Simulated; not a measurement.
Reactions of H6O2Si2Sn, SMILES `[SiH3][O][Sn][O][SiH3]`.

Program: an electronic-structure code. Geometries: PBE0-D4/def2-TZVP. ΔE: electronic, gas phase. CBS: MP2 limit from def2 TZ/QZ plus the TZ coupled-cluster correction, frozen cores. This one scheme is used for every species. DFT in def2-TZVPP. def2 core potentials past Kr. For Ge, Sn outer-core shells are correlated without core-valence functions, which leaves a few kJ/mol of doubt a bond. Scalar relativity is left out up to krypton. One conformer a species, not always the lowest.

| reaction | HF/CBS(def2) (kcal/mol) | PBE0-D4 (kcal/mol) | ωB97X-V (kcal/mol) | B2PLYP (kcal/mol) |
| --- | --- | --- | --- | --- |
| `[SiH3][O][Sn][O][SiH3]` + `C[S][GeH2][OH]` → `C[S][Sn][O][SiH3]` + `[OH][GeH2][O][SiH3]` | -4.1 | -2.8 | -1.7 | -3.4 |
| `[SiH3][O][Sn][O][SiH3]` + `B[SiH]([SiH3])Cl` → `[SiH3][O][Sn][Cl]` + `B[SiH]([SiH3])O[SiH3]` | -15.4 | -11.9 | -11.5 | -12.3 |
| `[SiH3][O][Sn][O][SiH3]` + `CB(C)N` → `CB(C)N[SiH3]` + `[OH][Sn][O][SiH3]` | 19.2 | 14.8 | 15.5 | 16.0 |
| `[SiH3][O][Sn][O][SiH3]` + `[OH][AlH2]` → `[AlH2][O][SiH3]` + `[OH][Sn][O][SiH3]` | -2.2 | -0.8 | -1.0 | -1.7 |

(1) Give the CCSD(T)/CBS values in the same order. (Best estimate.)

Largest T1 diagnostic: 0.016, for `[OH][Sn][O][SiH3]`.

## Answers

(1) The calculation gave: -2.2, -11.1, 15.6, -0.6 kcal/mol.

Wall times of runs on species here: PBE0-D4/def2-TZVP vibrational analysis (8 runs), 22 s to 4.8 min each. They ran on 2 to 4 threads of various AMD EPYC, Arm Neoverse and Intel Xeon processors (where recorded), plus one NVIDIA H100 GPU for one of the runs. Some shared hosts and GPUs; development build.
